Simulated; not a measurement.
Reactions of `N[BH][SbH2]`.

Program: an electronic-structure code. Geometries: PBE0-D4/def2-TZVP. ΔE: electronic, gas phase. CBS: MP2 limit from def2 TZ/QZ plus the TZ coupled-cluster correction, frozen cores. This one scheme is used for every species. Functionals use def2-TZVPP. Elements past krypton have def2 core potentials. For Ga, Sb, Se, V outer-core shells are correlated without core-valence functions, which leaves a few kJ/mol of doubt a bond. Scalar relativity is left out up to krypton. One conformer a species, not always the lowest.

```csv
reaction,B2PLYP (kcal/mol),r2SCAN-D4 (kcal/mol)
`N[BH][SbH2]` + `N[SiH](O)F` → `N[SiH](F)[O][SbH2]` + `BN`,-2.0,-1.1
`N[BH][SbH2]` + `SC[SiH2]S` → `SC[SiH2][SbH2]` + `NBS`,-8.8,-9.4
`N[BH][SbH2]` + `NC=O` → `O=C[NH][SbH2]` + `BN`,1.3,2.3
`N[BH][SbH2]` + `[NH]=[V]([Cl])([Cl])[Cl]` → `Cl[BH][SbH2]` + `[NH]=[V]([NH2])([Cl])[Cl]`,24.0,22.5
`N[BH][SbH2]` + HCl → `Cl[BH][SbH2]` + NH₃,11.7,11.1
`N[BH][SbH2]` + `[CH3][Ga]([F])[SH]` → `C[BH][SbH2]` + `[NH2][Ga]([F])[SH]`,23.8,23.5
`N[BH][SbH2]` + `CCN` → `CC[NH][SbH2]` + `BN`,4.8,6.0
`N[BH][SbH2]` + HCl → `[Cl][SbH2]` + `BN`,-14.2,-13.3
`N[BH][SbH2]` + H₂O → `O[BH][SbH2]` + NH₃,0.7,0.6
`N[BH][SbH2]` + H₂Se → `NB[SeH]` + stibine,-13.7,-14.2
```

**Question.** Give the CCSD(T)/CBS values in the same order. (Estimate.)

**Answer.** The program gave: -0.9, -7.9, 1.8, 20.6, 11.2, 23.0, 5.3, -12.3, 1.7, -12.6 kcal/mol.

Largest T1 diagnostic: 0.030, for `[NH]=[V]([NH2])([Cl])[Cl]`, so its coupled-cluster energy is less sure.

Wall times of runs on species here (2 to 12 atoms): PBE0-D4/def2-TZVPP single point (25 runs), 0.2 to 11 s each; r2SCAN-D4/def2-TZVPP single point (25 runs), 0.45 to 14 s each; PBE0-D4/def2-TZVP relaxation (25 runs), 0.65 to 90 s each; PBE0-D4/def2-TZVP vibrational analysis (21 runs), 0.8 s to 3.2 min each. They ran on 2 to 4 threads of various AMD EPYC and Arm Neoverse processors (where recorded). Some hosts were shared with other jobs. The program was a development build.
